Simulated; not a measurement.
Values are calculated unless marked as measured or tabulated.
The rutherfordium ion Rf4+, configuration [Rn] 5f14.

Level of theory: scalar-relativistic Kohn-Sham, PBEsol, spin-polarised, spherical densities, finite nucleus; Fermi nuclear charge, rms radius 5.95 fm (estimated from 0.836 A^(1/3) + 0.57 fm) (a radial shooting solver on a logarithmic mesh with Libxc functionals).

Energy parts (eV):
part                       energy
total                 -1046261.44
kinetic                1308371.97
electron-nucleus      -2716632.85
Hartree                 377861.06
exchange-correlation    -15861.62

Orbitals (lengths in bohr, moments of r in powers of bohr; <r^-3> diverges for s and p1/2):
| orbital | occ. | eigenvalue (eV) | <r^4> | <r^-3> | <r^2> | <r> |
|---|---|---|---|---|---|---|
| 1s | 2 | -157635.6 | 9.873e-08 | - | 0.0001812 | 0.01124 |
| 2s | 2 | -31008.90 | 0.00001263 | - | 0.002661 | 0.04713 |
| 2p | 6 | -24447.99 | 0.00001338 | 81630 | 0.002577 | 0.04577 |
| 3s | 2 | -8154.445 | 0.0004451 | - | 0.01714 | 0.1222 |
| 3p | 6 | -6381.408 | 0.0005951 | 20800 | 0.01950 | 0.1295 |
| 3d | 10 | -5128.097 | 0.0004698 | 2028 | 0.01646 | 0.1187 |
| 4s | 2 | -2249.989 | 0.008492 | - | 0.07721 | 0.2616 |
| 4p | 6 | -1674.034 | 0.01276 | 5828 | 0.09390 | 0.2876 |
| 4d | 10 | -1196.445 | 0.01557 | 529.7 | 0.1013 | 0.2970 |
| 4f | 14 | -725.9966 | 0.01512 | 123.3 | 0.09407 | 0.2851 |
| 5s | 2 | -562.5286 | 0.1324 | - | 0.3083 | 0.5252 |
| 5p | 6 | -375.2489 | 0.2311 | 1560 | 0.4037 | 0.5997 |
| 5d | 10 | -208.3284 | 0.4316 | 120.6 | 0.5376 | 0.6882 |
| 5f | 14 | -56.3148 | 2.025 | 16.52 | 1.033 | 0.9302 |
| 6s | 2 | -116.0953 | 2.952 | - | 1.440 | 1.136 |
| 6p | 6 | -71.6005 | 7.491 | 252.5 | 2.264 | 1.422 |

The highest occupied level is 5f at -56.315 eV. The density falls to 0.001 e/bohr^3 at r = 3.04 bohr. Summed over all electrons, <r^2> = 42.73 bohr^2, which gives a Langevin (diamagnetic) susceptibility term of -33.8 x 10^-6 cm^3/mol. The electron density at the nucleus is 1.948e+07 e/bohr^3 (large components only). For comparison, the ionisation energy in NIST's Atomic Spectra Database is 64 eV (theoretical). In exact Kohn-Sham theory the highest level is minus the ionisation energy, but local and semilocal functionals leave it too shallow, through self-interaction and a potential that decays too fast; potentials with the right tail come closer.

Beside tabulated values, note that scalar-relativistic runs lack spin-orbit coupling.

The run behind this took 0.33 s of wall time on one thread (processor not recorded).
